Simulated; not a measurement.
C2H8O2Si can be A, `C[SiH2]C(O)O`, or B, `CC[SiH](O)O`.

Program: an electronic-structure code. Geometries: PBE0-D4/def2-TZVP. ΔE: electronic, gas phase. CCSD(T)/CBS adds triple-zeta CCSD(T) − MP2 to the extrapolated MP2 energy (def2 sets, frozen cores). DFT in def2-TZVPP. B3LYP here is the variant with VWN-RPA as its local correlation; programs differ in this. Each species was taken in one conformer, which may not be the lowest.

A:

Z-matrix (Å, degrees):
```
C
Si 1 1.867
H 1 1.093 2 110.9
H 1 1.092 2 111.1 3 120.1
H 1 1.092 2 110.3 3 -119.8
C 2 1.910 1 109.3 3 65.3
H 2 1.487 1 111.2 3 -57.0
H 2 1.492 1 110.5 3 -178.5
O 6 1.413 2 111.4 1 63.2
O 6 1.403 2 108.3 1 -173.4
H 6 1.099 2 110.7 1 -51.7
H 9 0.963 6 107.7 2 58.1
H 10 0.964 6 108.2 2 176.7
```

B:

Z-matrix (Å, degrees):
```
C
C 1 1.527
H 1 1.093 2 111.6
H 1 1.092 2 111.1 3 120.4
H 1 1.094 2 111.4 3 -120.0
Si 2 1.859 1 113.7 3 179.2
H 2 1.096 1 110.7 3 57.7
H 2 1.097 1 110.2 3 -59.2
O 6 1.648 2 105.3 1 59.4
O 6 1.646 2 112.8 1 -177.9
H 6 1.485 2 112.8 1 -61.2
H 9 0.958 6 117.5 2 -173.1
H 10 0.958 6 117.5 2 -55.6
```

(1) Which is lower in electronic energy at CCSD(T)/CBS, and by how much? (An estimate is asked.)

(2) Give E(B) − E(A) in kcal/mol with r2SCAN-D4, MP2/def2-TZVPP, B3LYP-D4, PBE0-D4, ωB97M-V, CCSD/def2-TZVPP, B2PLYP. (Estimate.)

Largest T1 diagnostic: 0.011.

## Answers

(1) Computed: B, by 77.9 kcal/mol.

(2) The calculation gave: r2SCAN-D4 -75.4, MP2/def2-TZVPP -80.3, B3LYP-D4 -75.0, PBE0-D4 -73.2, ωB97M-V -75.7, CCSD/def2-TZVPP -77.6, B2PLYP -77.1. None reverses the order clearly.

From PBE to PBE0 (25 % exact exchange), in def2-TZVPP and without D4, E(B) − E(A) moves by −3.2 kcal/mol.

Wall times of runs on species here (13 atoms): PBE0-D4/def2-TZVPP single point (2 runs), 2.5 to 3.6 s each; r2SCAN-D4/def2-TZVPP single point (2 runs), 3.1 to 6 s each; B97M-V/def2-TZVPP single point, 11 s; wB97M-V/def2-TZVPP single point (2 runs), 8 to 14 s each; PBE0-D4/def2-TZVP vibrational analysis, 3.3 min; CCSD(T)/def2-TZVPP single point (2 runs), 2 to 5 min each. They ran on 4 threads of Intel Xeon Platinum 8488C (where recorded). Some hosts were shared, and the program was a development build.
